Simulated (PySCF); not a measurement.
**A series of derivatives of silaneselenol**

Parent skeleton `[SiH3:1][SeH:2]`; one hydrogen on atom 2 is replaced by X. Hydrogens on one atom are averaged.

- geometry from PBE0-D3(BJ)/def2-SVP
- NMR shieldings at PBE0/pcSseg-1/GIAO
- run in PySCF
- relativity neglected, one conformer, fast rotation and ring inversion assumed for equivalent nuclei, no solvent

References, each an isolated molecule treated in the same way: $^{29}$Si (σ = 351.99 ppm), $^{1}$H (σ = 31.27 ppm) vs TMS; Me2Se for $^{77}$Se (σ = 1769.71 ppm).

Parent (X = H): Si1 -56.6, Se2 -496.9, H(Si1) 4.66 ppm. Effects are Δδ = δ(X) − δ(H), positive for deshielding.

**Question.** Give Δδ (ppm) for X = iPr, CF3, tBu, cPr.

**Answer.** 
```csv
X,SMILES,Si1,Se2,H(Si1)
iPr,CC(C)[Se][SiH3],+2.2,+379.8,-0.04
CF3,FC(F)(F)[Se][SiH3],+2.6,+610.4,+0.16
tBu,CC(C)(C)[Se][SiH3],-5.4,+509.1,-0.06
cPr,[SiH3][Se]C1CC1,+1.1,+354.7,-0.04
```

**Question.** Which position responds most, and to which substituents?

**Answer.** Se2: from +354.7 ppm with cPr to +610.4 ppm with CF3.

Time and hardware: 5 timed runs behind this (PBE0/pcSseg-1 NMR shielding; inputs of 6 to 18 atoms) took 6.9 to 33 s of wall time each (median 22 s), on one thread of various Arm Neoverse processors. The hosts were shared with other jobs.
